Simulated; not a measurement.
Values are calculated unless marked as measured or tabulated.
Species: Fm IV. Configuration: [Hg] 5f11 6p5.5 7p0.5 (fractional occupations, a model configuration).

Level of theory: scalar-relativistic Kohn-Sham, r2SCAN, spin-polarised, spherical densities, finite nucleus; open shells are filled with parallel spins first (spin-orbit coupling, left out, can overturn this in heavy ions); meta-GGA in the generalised Kohn-Sham scheme; Fermi nuclear charge, rms radius 5.89 fm (estimated from 0.836 A^(1/3) + 0.57 fm) (a radial shooting solver on a logarithmic mesh with Libxc functionals).

Energy parts (Ry):
| part | energy |
|---|---|
| total | -69389.1779 |
| kinetic | 84788.3130 |
| electron-nucleus | -178366.0305 |
| Hartree | 25287.4315 |
| exchange-correlation | -1098.8918 |

Orbitals (lengths in bohr, moments of r in powers of bohr; r(max) is where P^2 peaks; r(90%) holds 90 % of the orbital's charge):
| orbital | occ. | eigenvalue (Ry) | r(max) | r(90%) |
|---|---|---|---|---|
| 1s up | 1 | -10491.58 | 0.006917 | 0.0225 |
| 1s down | 1 | -10491.58 | 0.006917 | 0.0225 |
| 2s up | 1 | -2032.264 | 0.04224 | 0.0790 |
| 2s down | 1 | -2032.263 | 0.04224 | 0.0790 |
| 2p up | 3 | -1633.859 | 0.03707 | 0.0789 |
| 2p down | 3 | -1633.857 | 0.03707 | 0.0789 |
| 3s up | 1 | -529.4979 | 0.1203 | 0.191 |
| 3s down | 1 | -529.4494 | 0.1203 | 0.191 |
| 3p up | 3 | -420.6811 | 0.1252 | 0.204 |
| 3p down | 3 | -420.6290 | 0.1252 | 0.204 |
| 3d up | 5 | -337.9240 | 0.1029 | 0.193 |
| 3d down | 5 | -337.8835 | 0.1029 | 0.193 |
| 4s up | 1 | -143.6554 | 0.2668 | 0.399 |
| 4s down | 1 | -143.6315 | 0.2669 | 0.399 |
| 4p up | 3 | -108.1371 | 0.2892 | 0.439 |
| 4p down | 3 | -108.1223 | 0.2892 | 0.439 |
| 4d up | 5 | -76.44532 | 0.2917 | 0.464 |
| 4d down | 5 | -76.42607 | 0.2917 | 0.464 |
| 4f up | 7 | -44.45490 | 0.2500 | 0.467 |
| 4f down | 7 | -44.41382 | 0.2501 | 0.467 |
| 5s up | 1 | -35.01166 | 0.5446 | 0.801 |
| 5s down | 1 | -34.87940 | 0.5440 | 0.800 |
| 5p up | 3 | -23.71134 | 0.6092 | 0.914 |
| 5p down | 3 | -23.53471 | 0.6083 | 0.913 |
| 5d up | 5 | -12.84349 | 0.6781 | 1.08 |
| 5d down | 5 | -12.63712 | 0.6769 | 1.08 |
| 5f up | 7 | -2.89166 | 0.8174 | 1.65 |
| 5f down | 4 | -2.68865 | 0.8174 | 1.67 |
| 6s up | 1 | -6.97293 | 1.137 | 1.75 |
| 6s down | 1 | -6.78673 | 1.139 | 1.77 |
| 6p up | 3 | -4.22429 | 1.368 | 2.19 |
| 6p down | 2.5 | -4.08787 | 1.376 | 2.21 |
| 6d up | 0 | -1.87940 | 1.864 | 3.34 |
| 6d down | 0 | -1.78695 | 1.880 | 3.33 |
| 6f up | 0 | -0.73255 | 4.106 | 6.78 |
| 7s up | 0 | -1.89143 | 2.692 | 4.18 |
| 7s down | 0 | -1.79102 | 2.677 | 4.13 |
| 7p up | 0.5 | -1.36061 | 3.437 | 5.20 |

The highest occupied level is 7p up at -18.512 eV. The configuration is held as typed, so some empty levels lie below it. The spin density at the nucleus is -20.20 e/bohr^3 (1s -2.44, 2s -0.19, 3s -24.79, 4s 35.67, 5s -88.92, 6s 60.47). Summed over all electrons, <r^2> = 53.62 bohr^2, which gives a Langevin (diamagnetic) susceptibility term of -42.5 x 10^-6 cm^3/mol.

The calculation behind this needed 0.34 s (wall time) on one thread (processor not recorded).
